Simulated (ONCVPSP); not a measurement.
## Building the ONCV potential for Pb (PBE, fully relativistic).

| Item | Value |
| --- | --- |
| Element | Pb |
| Generator | ONCVPSP 4.0.1 |
| Type | optimised norm-conserving Vanderbilt (ONCV) |
| Functional | PBE |
| Relativity | fully relativistic |
| Frozen core | [Xe] 4f14 |
| Valence charge | 14 |
| Reference configuration | 5d10 6s2 6p2 |
| Partial waves | 6s: rc 1.50 bohr, ncon 4, nbas 7, qcut 5.6 1/bohr, 2 projectors, debl 3 Ha; 6p: rc 2.80 bohr, ncon 4, nbas 8, qcut 3.1 1/bohr, 3 projectors, debl 0.3 Ha; 5d: rc 1.80 bohr, ncon 4, nbas 9, qcut 7.1 1/bohr, 3 projectors, debl 2.9 Ha; f scattering state at 0.25 Ha: rc 2.65 bohr, ncon 4, nbas 8, qcut 4.3 1/bohr, 3 projectors, debl 1.7 Ha |
| Local potential | polynomial inside 1.30 bohr (lpopt 5, dvloc0 1 Ha) |
| Core correction | none |

Open shells are filled in proportion to 2j + 1.

All-electron outer shells of the reference configuration (PBE, scalar-relativistic, ld1.x):

| shell | level (eV) | outermost node (bohr) | outermost maximum (bohr) |
| --- | --- | --- | --- |
| 4f | -132.89 | – | 0.35 |
| 5p | -85.83 | 0.49 | 0.88 |
| 5d | -21.18 | 0.52 | 1.07 |
| 6s | -12.04 | 1.01 | 1.95 |
| 6p | -3.50 | 1.18 | 2.67 |

Question: Does the generator finish with these settings?

Answer: No. ONCVPSP 4.0.1 stopped with "optimize: ERROR ps0norm > uunorm, code will stop": the continuity conditions at rc already need more norm inside rc than the all-electron wave has, so norm conservation cannot be met. It happened in the s channel.

Time and hardware: the ONCVPSP run behind this lasted 0.36 s of wall time on one thread (processor not recorded).
